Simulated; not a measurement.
Cl₂CrO₂, charge +1, doublet, at a GFN2-xTB geometry (such geometries of metal compounds can be far from the true shape) (the multiplicity is a formal guess).

The input:
Input:
```yaml
crystal:
  periodic: [false, false, false]
  atoms:
    - {symbol: Cr, position_ang: [0.35013682, -0.06111891, 0.11288913]}
    - {symbol: O, position_ang: [1.43054935, -0.59187197, -0.87155890]}
    - {symbol: O, position_ang: [0.77826299, 0.20630785, 1.58371164]}
    - {symbol: Cl, position_ang: [-0.36525016, 1.69461310, -0.64793416]}
    - {symbol: Cl, position_ang: [-1.16850175, -1.42688565, 0.15343057]}
basis:
  gaussian:
    orbitals: 6-31G*
hamiltonian:
  xc: {name: SVWN5}
total_charge: 1
magnetization: {spin_polarized: true, initial_magnetization: 1}
```

Question: What does this run give for the total energy, number of basis functions?

Answer: 
```json
{
 "total_energy": "-2108.7064 Eh",
 "number_of_basis_functions": "104"
}
```

Question: Roughly what does it cost on one core?

Answer: about 26 core-seconds (a rough figure).
